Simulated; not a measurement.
Reactions of C$_{3}$H$_{5}$F$_{3}$, SMILES `FCC(F)CF`.

Gas-phase electronic energies from the program, PBE0-D4/def2-TZVP geometries. CCSD(T)/CBS is the MP2 limit (def2-TZVPP, def2-QZVPP) plus CCSD(T) − MP2 in def2-TZVPP, frozen cores. This one scheme is used for every species. Double bonds are as drawn, so ΔE can hold a change between cis and trans. DFT in def2-TZVPP. B3LYP here is the variant with VWN-RPA as its local correlation; programs differ in this. One conformer a species, not always the lowest.

| reaction | B3LYP-D4 (kJ/mol) | ωB97X-V (kJ/mol) | r2SCAN-D4 (kJ/mol) | PBE-D4 (kJ/mol) | CCSD(T)/CBS(def2) (kJ/mol) |
| --- | --- | --- | --- | --- | --- |
| `FCC(F)CF` + H–F → `FCC(F)F` + fluoromethane | 18 | 19 | 18 | 21 | 31 |
| `FCC(F)CF` + `OC(F)F` → `FCC(F)OC(F)F` + fluoromethane | 29 | 30 | 31 | 33 | 33 |
| `FCC(F)CF` + `N=CF` → `F/C=N\CF` + `FCCF` | 15 | 21 | 17 | 13 | 25 |
| `FCC(F)CF` + NH₃ → `NCF` + `FCCF` | 2 | 6 | 6 | 1 | 10 |
| `FCC(F)CF` + `C=C(O)S` → `C=C(O)SCF` + `FCCF` | 3 | 8 | 3 | -2 | 7 |
| `FCC(F)CF` + `N=CCl` → `FC/N=C/Cl` + `FCCF` | 1 | 5 | 3 | -1 | 8 |

Largest T1 diagnostic: 0.013, for `N=CF`.

Wall times of runs on species here: PBE0-D4/def2-TZVP vibrational analysis (13 runs), 1.2 s to 2.3 min each. They ran on 2 to 4 threads of various AMD EPYC and Arm Neoverse processors (where recorded). Some shared hosts; development build.
